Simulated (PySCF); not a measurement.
C2H4AlCl2N, neutral, multiplicity 1. Atoms are numbered in the order given.

```xyz
10

Al     0.6175    -0.8511    -0.1117
H      1.8851    -1.1436    -0.9979
Cl     0.9099    -0.5933     1.9899
Cl    -1.2213    -1.7913    -0.6631
C     -0.5159     3.5015    -1.1668
C     -0.1352     2.1366    -0.8562
N      0.1610     1.0523    -0.6045
H     -1.5603     3.5233    -1.5128
H      0.1374     3.9000    -1.9575
H     -0.4188     4.1258    -0.2658
```

Geometry: B3LYP-D3(BJ)/def2-SVP. The structure was generated by enumeration; whether it is a known compound was not checked.

The numbers are results of PBE/pcSseg-1 (PySCF), not measurements.

GIAO shieldings, no solvent; atoms alike by connectivity are averaged. δ = σ(ref) − σ: ¹H against TMS (σ = 31.49 ppm); ³⁵Cl against HCl (σ = 936.5 ppm); ¹³C against TMS (σ = 182.0 ppm); ¹⁵N against NH3 (σ = 267.0 ppm), references at their B3LYP-D3(BJ)/def2-TZVP geometries, non-relativistic (without spin–orbit terms, shifts of atoms bonded to Cl or Br come out too high).

Computed chemical shifts:
```json
[
 {"nucleus": "¹H", "atoms": "H2", "count": "1", "δ (ppm)": "4.45"},
 {"nucleus": "¹H", "atoms": "H8, H9, H10", "count": "3", "δ (ppm)": "2.61"},
 {"nucleus": "³⁵Cl", "atoms": "Cl3, Cl4", "count": "2", "δ (ppm)": "18.3"},
 {"nucleus": "¹³C", "atoms": "C6", "count": "1", "δ (ppm)": "123.0"},
 {"nucleus": "¹³C", "atoms": "C5", "count": "1", "δ (ppm)": "3.6"},
 {"nucleus": "¹⁵N", "atoms": "N7", "count": "1", "δ (ppm)": "237.6"}
]
```
